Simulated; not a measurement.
Q: Coherent X-ray form factor from a spherical all-electron density. All-electron calculation, Dirac Kohn-Sham, BLYP, spin-unpolarised, spherical densities, finite nucleus; Fermi nuclear charge, rms radius of each element as measured or else 0.836 A^(1/3) + 0.57 fm. Program: a radial shooting solver on a logarithmic mesh with Libxc functionals.

sin(theta)/lambda (1/angstrom)  f0 (electrons)
0.05                                    77.597
0.1                                     76.416
0.15                                    74.537
0.2                                     72.081
0.25                                    69.196
0.3                                     66.035
0.4                                     59.456
0.5                                     53.239
0.6                                     47.829
0.8                                     39.513
1                                       33.422
1.25                                    27.369
1.5                                     22.581
2                                       16.623

The species is in the configuration that NIST lists as its ground one. Which atom or ion scatters so?

A: The radium ion Ra10+, [Xe] 4f14 5d10. Extrapolating in s^2 from the first two rows gives f0(0) = 78.0, near the electron count 78; among species with that count, the fall with angle is slower the higher Z, and the table is that of Z = 88; from so few rows the species is fixed only to a neighbour or two.

Time and hardware: the calculation behind this took 0.21 s of wall time on one thread (processor not recorded).
